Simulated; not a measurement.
**Molecular dynamics of BCl$_{2}$H$_{4}$NO**

Input file:

```yaml
crystal:
  periodic: [false, false, false]
  atoms:
    - { symbol: B, position_ang: [-0.182726, 0.119822, 0.310684] }
    - { symbol: "N", position_ang: [0.018493, 0.311215, 1.827863] }
    - { symbol: H, position_ang: [-0.664995, -0.138856, 2.424362] }
    - { symbol: H, position_ang: [0.953543, 0.132428, 2.176116] }
    - { symbol: Cl, position_ang: [1.278108, -0.477748, -0.581199] }
    - { symbol: Cl, position_ang: [-1.75878, -0.724551, -0.102747] }
    - { symbol: O, position_ang: [-0.366431, 1.666673, 0.100971] }
    - { symbol: H, position_ang: [-1.257241, 1.885832, -0.205299] }
    - { symbol: H, position_ang: [-0.278272, 1.542185, 1.258052] }
basis:
  gaussian: { orbitals: def2-mTZVP }
hamiltonian:
  xc: pbe0
  dispersion: d4
md:
  timestep: 0.5
  n_steps: 200
  ensemble: nve
  temperature: 300.0
  initial_velocities: maxwell_boltzmann
  seed: 11381
```

Launched with:

```bash
$ dft run input.yaml --threads 4 --pin off --max-ram 5120MiB --backend cpu --events-out ev --progress --plain --runs-dir out
```

It starts at the highest image of a converged band. Of that band: Neighbouring images differ by up to 1.4 eV, so the band resolves the path poorly. A vibrational analysis at the climbing image gives one clearly imaginary mode, 1353i cm⁻¹: a first-order saddle point.

Output, in part (step lines, the closing report, with atoms numbered from 0):

```
md step     0: t =     0.00 fs  T =   300.0 K  F+E_penalty+E_count = -29316.05649976 eV  E_kin = 0.271446 eV  conserved = -29315.78505376 eV  (27 SCF iters)
[... lines left out ...]
Total energy: -29316.56480229 eV, -1077.3638850026 hartree
Atom 0 at    -0.181068     0.316162     0.222842 Å, force    -0.904818    -0.495804     0.106049 eV/Å
Atom 1 at    -0.190050     0.323322     1.994410 Å, force     3.593345    -1.168036    -3.021855 eV/Å
Atom 2 at     0.189634    -0.589828     2.244279 Å, force     0.545294     0.487754     0.450404 eV/Å
Atom 3 at     0.346759     1.146781     2.230313 Å, force     0.824886    -0.303507     0.299950 eV/Å
Atom 4 at     1.356205    -0.481665    -0.701937 Å, force    -1.391920     0.553568     1.393159 eV/Å
Atom 5 at    -1.820289    -0.776932    -0.003477 Å, force     1.313083     0.720584    -0.085692 eV/Å
Atom 6 at    -0.282620     1.669534     0.021100 Å, force    -1.302561    -0.530007     1.463952 eV/Å
Atom 7 at     0.189821     2.114740    -0.638853 Å, force     1.090720     0.491153    -1.678889 eV/Å
Atom 8 at    -1.006720     0.410585     2.467957 Å, force    -3.768030     0.244294     1.072921 eV/Å
Dipole moment:     0.286794     0.512290     1.088038 e Å
```

The steps, from the saved trajectory:

| time (fs) | T (K) | potential energy less start (eV) | conserved less start (meV/atom) |
| --- | --- | --- | --- |
| 0 | 300 | 0.000 | 0.00 |
| 3 | 212 | 0.082 | 0.17 |
| 6 | 180 | 0.110 | 0.19 |
| 9 | 396 | -0.086 | 0.12 |
| 12 | 870 | -0.517 | -0.15 |
| 15 | 1214 | -0.830 | -0.32 |
| 18 | 867 | -0.511 | 0.22 |
| 21 | 1270 | -0.881 | -0.38 |
| 24 | 1107 | -0.728 | 0.28 |
| 27 | 1043 | -0.671 | 0.12 |
| 30 | 1104 | -0.729 | -0.17 |
| 33 | 891 | -0.530 | 0.52 |
| 36 | 870 | -0.515 | 0.01 |
| 39 | 680 | -0.344 | 0.03 |
| 42 | 678 | -0.341 | 0.11 |
| 45 | 771 | -0.429 | -0.27 |
| 48 | 505 | -0.184 | 0.20 |
| 51 | 968 | -0.609 | -0.50 |
| 54 | 1151 | -0.774 | -0.50 |
| 57 | 816 | -0.465 | 0.20 |
| 60 | 1100 | -0.728 | -0.55 |
| 63 | 1039 | -0.672 | -0.29 |
| 66 | 717 | -0.376 | 0.19 |
| 69 | 855 | -0.505 | -0.31 |
| 72 | 1024 | -0.654 | 0.11 |
| 75 | 1210 | -0.823 | 0.04 |
| 78 | 1108 | -0.731 | 0.02 |
| 81 | 1084 | -0.707 | 0.25 |
| 84 | 1281 | -0.889 | -0.15 |
| 87 | 1085 | -0.708 | 0.21 |
| 90 | 1356 | -0.959 | -0.35 |
| 93 | 1301 | -0.908 | -0.23 |
| 96 | 881 | -0.523 | 0.26 |
| 99 | 1015 | -0.652 | -0.51 |

The run went to its last step. The conserved energy stayed within 0.67 meV per atom of its start (net change -0.088 meV per atom), so the integration is sound. The kinetic energy rose, since the run started high on the potential surface and went downhill. A run of 0.1 ps of so small a system gives no equilibrium averages. The orbitals stay closed-shell, which can raise the energy where a bond breaks towards radicals; this wasn't checked here.

Between its relaxed ends the band would form B1–O7, N2–H9 and break O7–H9. These pairs go: B1–O7 1.57 → 1.37 Å, N2–H9 1.39 → 0.95 Å, O7–H9 1.17 → 2.85 Å. In the last frame they stand as after the step (other bonds may differ from the relaxed reactants and products). It ends as one piece, BCl2H4NO. Pairs count as bonded within 1.25 times the sum of covalent radii (0.12 Å more for H–H).

Last frame:

```xyz
9
Properties=species:S:1:pos:R:3
B -0.181 0.316 0.223
N -0.190 0.323 1.994
H 0.190 -0.590 2.244
H 0.347 1.147 2.230
Cl 1.356 -0.482 -0.702
Cl -1.820 -0.777 -0.004
O -0.283 1.669 0.021
H 0.190 2.115 -0.639
H -1.007 0.411 2.468
```

Time of the run: 5.8 min on 4 threads of Arm Neoverse V1 (shared host), peak memory 0.28 GiB.
